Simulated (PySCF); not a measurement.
C₂H₉AlO₃, singlet, at a GFN2-xTB geometry (such geometries of metal compounds can be far from the true shape).

PySCF was given this input:
```python
from pyscf import gto, scf, mcscf
import numpy

mol = gto.M(
    atom='''
Al    0.161598    0.048565    0.654169
C     1.651870    1.317375    0.200624
H     2.302349    0.957223   -0.597087
H     2.299474    1.465384    1.064817
H     1.315640    2.311962   -0.093700
O     0.608908   -1.541859    0.804436
H     0.932496   -2.401017    1.018928
O    -1.149033    0.725689    1.436818
H    -1.683346    1.074138    2.131880
C    -0.554637   -0.576097   -2.315877
O    -0.818657   -0.041474   -1.040370
H    -1.397843   -1.172483   -2.674439
H     0.316114   -1.216600   -2.198616
H    -0.326428    0.211218   -3.038550
H    -1.572364    0.552321   -1.032976
''',
    basis='sto-3g',
    charge=0,
    spin=0,
    verbose=4,
)

mf = scf.RHF(mol)
mf.kernel()
mc = mcscf.CASSCF(mf, 5, 4)
mc.fix_spin_(ss=0.0)
mc.kernel()
occ = numpy.linalg.eigvalsh(mc.fcisolver.make_rdm1(mc.ci, mc.ncas, mc.nelecas))[::-1]
ss = mc.fcisolver.spin_square(mc.ci, mc.ncas, mc.nelecas)[0]
print('natural occupations', occ.round(4), ' <S^2>', round(ss, 4))
```

Q: Predict the SCF-reference Mulliken (on the basis functions themselves) charges in atom order from CASSCF(4,5)/STO-3G (PySCF).

A: Al1 1.24, C2 -0.43, H3 0.00, H4 0.01, H5 0.00, O6 -0.66, H7 0.16, O8 -0.65, H9 0.16, C10 -0.04, O11 -0.33, H12 0.08, H13 0.11, H14 0.08, H15 0.27

Q: Give the number of basis functions at the level CASSCF(4,5)/STO-3G.

A: 43

Q: Give the SCF-reference HOMO-LUMO gap at the level CASSCF(4,5)/STO-3G.

A: 18.48 eV

Q: Predict the nuclear repulsion energy from CASSCF(4,5)/STO-3G.

A: 325.1106 Eh

Q: What natural occupations of the active orbitals does CASSCF(4,5)/STO-3G give?

A: 1.98, 1.98, 0.02, 0.02, 0.00
